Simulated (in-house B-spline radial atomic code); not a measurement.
Atomic self-consistent-field run: Os³⁺. Computed with a B-spline radial code for spherical atoms: scalar-relativistic (X2C) wB97X, spin-polarised, spherical fractional occupations, Fermi nucleus of rms radius 5.4126 fm.

Command:
```bash
python run_scf.py task.json out
```
Settings (nuclear radius in fm, mass in u):
```
Z                76
configuration    [Xe] 4f14 5d5
hamiltonian      x2c
method           wb97x
spin_polarised   True
nucleus          fermi
rms_radius       5.4126
atomic_mass      191.96148
speed_of_light   137.035999084
```

Output (hartree, bohr):
```
 radial grid: 72 intervals, B-splines of order 8, outer radius 39.1892 bohr

 iter        energy (Eh)    residual
    1      -17253.087462    5.79e-01
    2      -17254.578542    5.79e-02
    3      -17254.620390    2.74e-02
    4      -17254.626639    1.16e-02
    5      -17254.628173    2.10e-03
    6      -17254.628248    7.41e-04
    7      -17254.628254    2.21e-04
    8      -17254.628256    7.36e-05
    9      -17254.628256    1.01e-05
   10      -17254.628256    1.24e-06
   11      -17254.628256    7.01e-08

 total energy                    -17254.62826
 kinetic                           19596.1393
 electron-nucleus                 -43175.8596
 Hartree                            6670.0577
 exact exchange                      -63.6865
 exchange-correlation               -281.2791

 orbital      occ     eigenvalue          <r>       <r^2>       <1/r>       r_max
 1s up      1.000     -2710.3069    0.0169142  0.00040219     99.7468     0.01006
 1s down    1.000     -2710.3075    0.0169141 0.000402189     99.7469     0.01006
 2s up      1.000      -473.8892    0.0740689  0.00655516     23.3484     0.06322
 2s down    1.000      -473.8755    0.0740682  0.00655506     23.3488     0.06322
 2p up      3.000      -414.3466    0.0666891  0.00545219     19.3329     0.05158
 2p down    3.000      -414.3349    0.0666881  0.00545204     19.3332     0.05158
 3s up      1.000      -111.6422      0.19332   0.0428786     8.39392      0.1789
 3s down    1.000      -111.6379     0.193314   0.0428758     8.39401      0.1789
 3p up      3.000       -94.0151     0.193709   0.0436194     7.32953      0.1771
 3p down    3.000       -94.0102     0.193702   0.0436158     7.32962      0.1771
 3d up      5.000       -73.5863     0.176172    0.036372      6.8109      0.1444
 3d down    5.000       -73.5759     0.176179   0.0363741     6.81058      0.1444
 4s up      1.000       -24.7516     0.431856    0.210724     3.48487      0.4054
 4s down    1.000       -24.7396     0.431963    0.210818     3.48346      0.4055
 4p up      3.000       -18.9205     0.458405    0.239154      3.0677      0.4248
 4p down    3.000       -18.9099     0.458497    0.239212     3.06641      0.4249
 4d up      5.000       -11.4807      0.48913    0.277082     2.71177      0.4352
 4d down    5.000       -11.4672     0.489116    0.276938     2.71087      0.4354
 5s up      1.000        -4.7535      1.01362     1.15283     1.34753      0.9203
 5s down    1.000        -4.6339      1.00438     1.13282     1.36549       0.913
 5p up      3.000        -3.2558       1.1667     1.53669     1.13021       1.036
 5p down    3.000        -3.0867       1.1566     1.51208     1.14534       1.024
 4f up      7.000        -3.2813     0.557285    0.383339     2.23839      0.4062
 4f down    7.000        -3.2614     0.552535    0.374919     2.24899       0.406
 5d up      5.000        -1.4849      1.58356     2.88543    0.811835       1.319
```


One-electron X2C: radii and densities carry no picture-change correction, so inner-shell <1/r> comes out high (for 1s by about 2 % at Z = 33, 5 % at 54, 10 % at 75, 30 % at 118) and <r> low.

Timing: the run behind this took 1.4 s (wall time) on one thread (processor not recorded).
